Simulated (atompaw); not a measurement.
## Pseudopotential generation for Li: PAW (atompaw), LDA (PW92), non-relativistic.

atompaw 4.2.0.5 input, output lines left out:

```
Li 3
LDA-PW loggrid 1500 logderivrange -6 5 276
2 2 0 0 0 0
2 0 1
2 1 0
0 0 0
v
v
v
1
3.00 2.30 2.20 2.65
n
y
0.65
n
bloechl sinc
bessel
```

All-electron outer shells of the reference configuration (LDA (PW92), non-relativistic, ld1.x):

```
shell  level (eV)  outermost node (bohr)  outermost maximum (bohr)
   1s      -51.11                      –                      0.36
   2s       -2.87                   0.84                      3.12
   2p       -1.13                      –                      3.91
```

**Question.** Estimate the cutoffs (Ry, on a coarse ladder) from which the occupation-weighted sum of valence levels, in a spherical-Bessel basis at the reference potential, stays within 10 and 1 mRy of its value at 400 Ry.

**Answer.** 12 Ry and 18 Ry.

**Question.** What does a ghost test show?

**Answer.** No extra level below or beside the all-electron valence levels (s, p, d, f tested).

**Question.** Is the overlap operator S = 1 + Σ q|β⟩⟨β| positive definite (Bessel basis up to 400 Ry)?

**Answer.** Yes: its lowest eigenvalue is 0.08 (p channel).

The atompaw run behind this took 0.24 s (wall time) on one thread (processor not recorded).
